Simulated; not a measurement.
`[SiH3][O][SnH3]` + `C#CN` → `C#C[NH][SnH3]` + `O[SiH3]` at 500 K and 1 bar (ligand exchange at the Sn–O bond).

Program: an electronic-structure code. Geometries: PBE0-D4/def2-TZVP. ΔE: electronic, gas phase. CCSD(T)/CBS adds triple-zeta CCSD(T) − MP2 to the extrapolated MP2 energy (def2 sets, frozen cores). This one scheme is used for every species. def2 core potentials past Kr. For Sn outer-core shells are correlated without core-valence functions, which leaves a few kJ/mol of doubt a bond. Each species was taken in one conformer, which may not be the lowest.

```
          species  CCSD(T)/CBS energy (Eh)  H − E (kJ/mol)  S (J/(mol·K))
`[SiH3][O][SnH3]`               -581.91447           172.8          426.0
           `C#CN`               -132.52893           143.8          289.2
  `C#C[NH][SnH3]`               -347.74191           187.2          406.0
        `O[SiH3]`               -366.69042           127.4          292.9
```

H − E and S are ideal-gas, rigid-rotor, harmonic terms from PBE0-D4/def2-TZVP, for one conformer and one mirror image of each species. 1 Eh = 2625.50 kJ/mol, R = 8.31446 J/(mol·K).

By hand: ΔE, ΔH, ΔS and ΔG.

ΔE = (-347.74191) + (-366.69042) − (-581.91447) − (-132.52893) = 0.01107 Eh = 29.1 kJ/mol. Δ(H − E) = 187.2 + 127.4 − 172.8 − 143.8 = -2.0, so ΔH = 27.1 kJ/mol. ΔS = 406.0 + 292.9 − 426.0 − 289.2 = -16.3 J/(mol·K). ΔG = 27.1 − 500 × (-16.3)/1000 = 35.2 kJ/mol.

By hand: the equilibrium constant, and the temperature at which ΔG would vanish if ΔH and ΔS stayed fixed.

log₁₀ K = −ΔG/(RT ln 10) = -3.7. ΔH and −TΔS have one sign here, so there is no such temperature.

ΔH outweighs TΔS. A doubt of 5 kJ/mol in ΔE shifts log₁₀ K by 0.5 here. Other conformers and mirror images would add mixing entropy, several J/(mol·K) or more a flexible species. Modes under 60 cm⁻¹, often nearly free rotors, make the harmonic entropy too high. These are equilibria of isolated gas molecules and say nothing of rates. Largest T1 diagnostic: 0.014 (customary marks: 0.02 for closed shells, 0.045 for open ones).

Wall times of runs on species here (6 to 9 atoms): PBE0-D4/def2-TZVP relaxation (4 runs), 4.1 to 27 s each; PBE0-D4/def2-TZVP vibrational analysis (4 runs), 15 s to 2.9 min each. They ran on 2 threads of Arm Neoverse V1 (where recorded). Some hosts were shared with other jobs. The program was a development build.
